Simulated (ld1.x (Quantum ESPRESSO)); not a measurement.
## Scattering properties, TM potential for iridium

* Element: Ir
* Generator: ld1.x (Quantum ESPRESSO) 7.5
* Type: norm-conserving Troullier–Martins (Kleinman–Bylander form)
* Functional: LDA (PZ)
* Relativity: scalar-relativistic
* Frozen core: [Xe] 4f14
* Valence charge: 9
* Reference configuration: 5d7 6s1.75 6p0.25
* Partial waves: 6p (bound): rc 2.70 bohr; 5d (bound): rc 2.05 bohr; 6s (bound): rc 2.50 bohr
* Local potential: the s channel
* Core correction: a·sin(br)/r model core inside 1.85 bohr

The phase is arctan(r·u′/u) with u = r·R(r), unwrapped; energies in Ry, scanned from -3 to 5 Ry. A pole is an energy at which the radial function vanishes at the test radius. The pseudo phase is shifted by a multiple of π to meet the all-electron one at the reference energy, and phase errors are pseudo minus all-electron; the curves can meet again beyond the range given. Levels narrower than the energy grid can be missing from the lists of poles.

**Question.** For each channel, where are the poles, and over which energies does the pseudopotential scatter like the atom?

**Answer.**

| channel | radius (bohr) | reference energy (Ry) | poles, all-electron | poles, pseudo | unbroken range about the reference energy with phases within 0.05 rad | phase error 1 Ry above the reference energy (rad) |
| --- | --- | --- | --- | --- | --- | --- |
| s | 2.97 | -0.51 | 0.71 | 0.67 | below 2.1 | -0.005 |
| p | 2.97 | -0.12 | 2.05 | 1.84 | below 2.6 | -0.016 |
| d | 2.97 | -0.58 | -0.36, 4.39 | -0.36 | below 1.0 | +0.015 |

Phases in the p channel:

```tsv
E (Ry)	all-electron	pseudo
-3.00	1.363	1.357
-2.76	1.351	1.346
-2.52	1.338	1.333
-2.28	1.323	1.319
-2.04	1.305	1.301
-1.80	1.283	1.279
-1.56	1.256	1.252
-1.32	1.220	1.216
-1.08	1.171	1.167
-0.84	1.101	1.097
-0.60	0.991	0.988
-0.36	0.799	0.798
-0.12	0.428	0.428
0.12	-0.212	-0.216
0.36	-0.799	-0.810
0.60	-1.117	-1.131
0.84	-1.285	-1.301
1.08	-1.385	-1.403
1.32	-1.452	-1.472
1.56	-1.501	-1.523
1.80	-1.538	-1.564
2.04	-1.570	-1.600
2.28	-1.597	-1.634
2.52	-1.622	-1.668
2.76	-1.647	-1.705
3.00	-1.671	-1.748
3.24	-1.697	-1.802
3.48	-1.726	-1.880
3.72	-1.760	-2.007
3.96	-1.802	-2.250
4.20	-1.858	-2.799
4.44	-1.938	-3.631
4.68	-2.066	-4.111
4.92	-2.298	-4.325
```

Timing: the run behind this took 2.8 s of wall time on one thread (processor not recorded).
